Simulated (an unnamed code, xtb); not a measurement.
# Ranking isomers of C5H7FSi

10 gas-phase structures of C5H7FSi, from a drawn sample of its isomers (lower ones may exist). Each was relaxed with GFN2-xTB:

A. `FC1=C[C@@H]([SiH3])C=C1`, a singlet
B. `FC1=CCC=C1[SiH3]`, a singlet
C. `FC1=CC=C[C@@H]1[SiH3]`, a singlet
D. `FC1=CC([SiH3])=CC1`, a singlet
E. `F[C@@H]1C=CC=C1[SiH3]`, a singlet
F. `FC1=CC=C([SiH3])C1`, a singlet
G. `F[C@@H]1C=CC([SiH3])=C1`, a singlet
H. `FC1=CCC([SiH3])=C1`, a singlet
I. `FC1=C([SiH3])C=CC1`, a singlet
J. `FC1([SiH3])C=CC=C1`, a singlet

Q: Estimate their order in r2SCAN-D4/def2-SVP energy at these geometries, lowest first.

A: Calculated order at r2SCAN-D4/def2-SVP: A (0.0), B (3.4), C (4.3), H (4.9), F (5.6), I (7.6), D (13.6), E (38.4), J (47.3), G (49.6) kJ/mol. Less than 1 kcal/mol parts A and B; B and C; C and H; H and F; F and I; J and G, so the order within those pairs means little.

Energies above the lowest of each column, in kJ/mol; the last columns are at B3LYP-D3(BJ)/def2-SVP geometries and were run for some of them only (a dash: not run or not comparable):

```csv
structure,GFN2-xTB,HF/STO-3G,r2SCAN-D4/def2-SVP,B3LYP-D3(BJ)/def2-SVP,CCSD(T)/def2-SVP + ΔMP2/def2-TZVPP
A,2.3,20.2,0.0,0.0,0.0
B,10.2,1.6,3.4,1.9,4.4
C,0.0,16.0,4.3,4.0,5.0
H,9.7,5.0,4.9,3.6,5.2
F,9.1,3.2,5.6,4.1,7.3
I,10.5,0.0,7.6,–,–
D,14.7,3.8,13.6,–,–
E,39.3,43.0,38.4,–,–
J,31.2,84.4,47.3,–,–
G,47.6,44.7,49.6,–,–
```

CCSD(T)/def2-SVP + ΔMP2/def2-TZVPP puts A lowest of those it was run on; GFN2-xTB picks C, HF/STO-3G picks I. Some further structures that were screened fall inside this span and aren't listed. Frequencies (GFN2-xTB) were run for A, B, C, F, H alone. ΔMP2 is the change of the MP2 energy from the smaller to the larger basis.

Over these structures GFN2-xTB departs from r2SCAN-D4/def2-SVP by 4.5 kJ/mol on average once a common shift is removed. The r2SCAN-D4/def2-SVP energy: about 6.8 s on a shared host (unnamed code, xtb 6.7.1).
